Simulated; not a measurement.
All-electron atom: Am+ in [Rn] 5f7 7s1.

Calculated with a radial shooting solver on a logarithmic mesh with Libxc functionals: non-relativistic Kohn-Sham, PBE, spin-polarised, spherical densities, point nucleus; open shells are filled with parallel spins first (spin-orbit coupling, left out, can overturn this in heavy ions); relativity is left out, which matters for an element this heavy.

Energy parts (hartree):
part                       energy
total                 -27700.1421
kinetic                27694.7587
electron-nucleus      -65705.5726
Hartree                10769.8079
exchange-correlation    -459.1361

Orbitals (lengths in bohr, moments of r in powers of bohr; r(max) is where P^2 peaks):
orbital,occ.,eigenvalue (hartree),<1/r>,r(max)
1s up,1,-3946.343,94.44,0.01057
1s down,1,-3946.343,94.44,0.01057
2s up,1,-688.9385,22.42,0.05713
2s down,1,-688.9358,22.42,0.05713
2p up,3,-667.2924,22.47,0.04419
2p down,3,-667.2910,22.47,0.04419
3s up,1,-175.4543,8.855,0.1541
3s down,1,-175.4148,8.855,0.1541
3p up,3,-164.7913,8.822,0.1443
3p down,3,-164.7552,8.822,0.1443
3d up,5,-144.8694,8.777,0.1123
3d down,5,-144.8430,8.777,0.1123
4s up,1,-45.00391,4.036,0.3347
4s down,1,-44.98943,4.036,0.3347
4p up,3,-40.02660,3.961,0.3310
4p down,3,-40.01103,3.961,0.3311
4d up,5,-30.73256,3.815,0.3180
4d down,5,-30.71356,3.815,0.3180
4f up,7,-17.81380,3.591,0.2681
4f down,7,-17.78329,3.591,0.2682
5s up,1,-9.92633,1.887,0.6833
5s down,1,-9.79041,1.895,0.6819
5p up,3,-7.96504,1.798,0.7027
5p down,3,-7.82201,1.806,0.7009
5d up,5,-4.52002,1.597,0.7507
5d down,5,-4.36332,1.605,0.7479
6s up,1,-1.56365,0.7957,1.469
6s down,1,-1.45434,0.7773,1.488
6p up,3,-1.02546,0.6998,1.612
6p down,3,-0.93766,0.6792,1.642
5f up,7,-0.60401,1.113,0.9113
5f down,0,-0.45062,1.090,0.9085
7s up,1,-0.29207,0.2887,3.811

The highest occupied level is 7s up at -7.948 eV. The configuration is held as typed, so some empty levels lie below it. Spin moment in Bohr magnetons: 8.

The run behind this took 0.23 s of wall time on one thread (processor not recorded).
